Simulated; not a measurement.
Input (RI-MP2/cc-pVQZ): A basis named .json is the Basis Set Exchange file of that set.

Input:
```yaml
crystal:
  periodic: [false, false, false]
  atoms:
    - {symbol: N, position_ang: [-1.05680351, 0.25284490, -0.05704666]}
    - {symbol: C, position_ang: [0.37648253, 0.45507724, -0.05035200]}
    - {symbol: O, position_ang: [1.00952981, -0.60916002, 0.00889062]}
    - {symbol: H, position_ang: [-1.36052142, -0.66151563, 0.30999442]}
    - {symbol: H, position_ang: [-1.57698767, 1.03441814, 0.32031923]}
basis:
  gaussian:
    orbitals: cc-pVQZ
    fitting: {mean_field: def2-universal-jkfit, correlation: cc-pVQZ-RIFIT.json}
total_charge: -1
magnetization: {spin_polarized: false}
correlation: {method: mp2, electrons: outside_noble_gas}
```

End of the output:

```
integrals: 0.16 GiB planned
265 factors; integrals over basis functions are off by at most 2.8e0 eV
mean field: 0.40 GiB planned
mean field evaluation 1: about -4579.8315 eV, gradient 2.3e1 eV
mean field evaluation 2: about -4581.0260 eV, gradient 1.1e1 eV
mean field evaluation 4: about -4581.3163 eV, gradient 1.3e0 eV
mean field evaluation 8: about -4581.3270 eV, gradient 2.6e-6 eV
mean field -4581.32697257 eV, -168.3606609069 hartree, gradient 2.6e-6 eV, S^2 0.000000; 0 other end points of the search recorded, 0 dependent functions left out
3 core orbitals not correlated
506 factors; their error is unknown
reference -4581.32697257 eV, -168.3606609069 hartree; 9, 9 occupied and 213, 213 virtual orbitals, 506 factors
second order -17.87700441 eV of doubles, -0.00000000 eV of singles
Total energy: -4599.20397697 eV, -169.0176287013 hartree
```
